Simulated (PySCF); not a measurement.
Au2, charge +1, doublet, geometry from GFN2-xTB of the parent state (such geometries of metal compounds can be far from the true shape) (a state made from the parent by changing its charge; the spin is typed, not shown lowest) (core potentials on Au).

Here is a job for PySCF.
```python
from pyscf import gto, scf, dft

mol = gto.Mole()
mol.atom = '''
    Au   -0.00000000   -0.00000000   -1.24843889
    Au    0.00000000    0.00000000    1.24843889
'''
mol.basis = 'def2-svp'
mol.ecp = {'Au': 'def2-svp'}
mol.charge = 1
mol.spin = 1
mol.verbose = 4
mol.build()

mf = dft.UKS(mol)
mf.xc = 'm062x'
mf.kernel()
```

Task: What number of basis functions does M062X/def2-SVP (PySCF) give?

Result: 64

Task: Predict the nuclear repulsion energy from M062X/def2-SVP.

Result: 76.5087 Eh

Task: Predict the total energy from M062X/def2-SVP.

Result: -270.9253 Eh

These values belong to the state on which the SCF converged, which isn't shown to be the lowest.
